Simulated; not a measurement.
Reactions of `[CH3][SbH][SiH3]`.

Calculated with an electronic-structure code (gas phase, PBE0-D4/def2-TZVP geometries, no zero-point term in ΔE). CBS: MP2 limit from def2 TZ/QZ plus the TZ coupled-cluster correction, frozen cores. This one scheme is used for every species, atoms too. No spin–orbit coupling; open shells (•) take unrestricted orbitals. Elements past krypton have def2 core potentials. Bonds to Sb, Se, Ti are less sure, by a few kJ/mol each and by 10 to 20 or more in all where they break to atoms, as the def2 sets lack core-valence functions. Scalar relativity is left out up to krypton. One conformer a species, not always the lowest.

Question: Order these by ΔE at CCSD(T)/CBS, lowest first. (Best estimate.)
A. `[CH3][SbH][SiH3]` + H₂O → `O[SiH3]` + `[CH3][SbH2]`
B. `[CH3][SbH][SiH3]` + `O[Si](O)(Cl)Cl` → `O[Si](Cl)(Cl)O[SiH3]` + `[CH3][SbH2]`
C. `[CH3][SbH][SiH3]` + H• → `[CH3][Sb][SiH3]`• + H₂
D. `[CH3][SbH][SiH3]` + `[OH][Ti]([F])([F])[SeH]` → `C[Se][Ti]([OH])([F])[F]` + `[SiH3][SbH2]`
E. `[CH3][SbH][SiH3]` + `O=C([SiH3])S` → `O=C([SiH3])S[SiH3]` + `[CH3][SbH2]`
F. `[CH3][SbH][SiH3]` + `[SiH3]S` → `[SiH3][S][SbH][SiH3]` + CH₄
G. `[CH3][SbH][SiH3]` + `BN[SiH2]F` → `BN(C)[SiH2]F` + `[SiH3][SbH2]`

Answer: C (-162.7 kJ/mol), F (-85.6 kJ/mol), B (-70.0 kJ/mol), A (-45.4 kJ/mol), E (-26.1 kJ/mol), D (+22.8 kJ/mol), G (+53.8 kJ/mol).

Largest T1 diagnostic: 0.023, for `[OH][Ti]([F])([F])[SeH]`.

Wall-clock times of runs on species here (2 to 12 atoms): PBE0-D4/def2-TZVP relaxation (18 runs), 0.15 s to 2.2 min each on 2 to 4 threads, plus one NVIDIA H100 GPU for 3 of the runs; PBE0-D4/def2-TZVP vibrational analysis (13 runs), 0.15 s to 5.6 min each on 2 to 4 threads. They ran on various AMD EPYC and Arm Neoverse processors (where recorded). Some hosts and some GPUs were shared, and the program was a development build.
